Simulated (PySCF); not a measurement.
Static polarisabilities and like-pair C6 coefficients by linear response at CAM-B3LYP/def2-SVPD (PySCF, frozen core in the response, non-relativistic, gas phase), PBE0-D3(BJ)/def2-SVP geometries, one conformer each; atomic units unless stated.

```tsv
label	species	α	C6
P	`C=C[C@H](CC)C(F)(F)F`	75.3	2650
Q	`Cn1nc(C(F)(F)F)cc1Cl`	87.3	3426
R	`c1ccc2cscc2c1`	111.9	4224
S	`NC1=CC(F)=CC=C1`	78.8	2369
T	`N#C[C@H]1CC=C1F`	59.2	1532
```

Problem. Estimate the unlike-pair coefficients by the rule C6(AB) = 2·C6(AA)·C6(BB) / [C6(AA)·αB/αA + C6(BB)·αA/αB], and compare with the geometric mean, for PQ, PS, PT, QR, QT, RS, RT and ST.

Solution. 
```csv
pair,combination rule,geometric mean,ratio
PQ,3012,3013,1.000
PS,2493,2505,0.995
PT,2014,2015,0.999
QR,3765,3804,0.990
QT,2291,2291,1.000
RS,3157,3163,0.998
RT,2522,2544,0.992
ST,1901,1905,0.998
```

The rule is exact for one-pole polarisabilities and never exceeds the geometric mean; the two meet where both partners have the same effective excitation energy. These unlike-pair values are estimates, not computed integrals.

Time and hardware: 5 timed runs behind this (TDDFT CAM-B3LYP/def2-SVPD; inputs of 11 to 18 atoms) took 36 s to 2 min of wall time each (median 56 s), on one thread of Arm Neoverse V1 (where recorded). Some hosts were shared, so the times are rough.
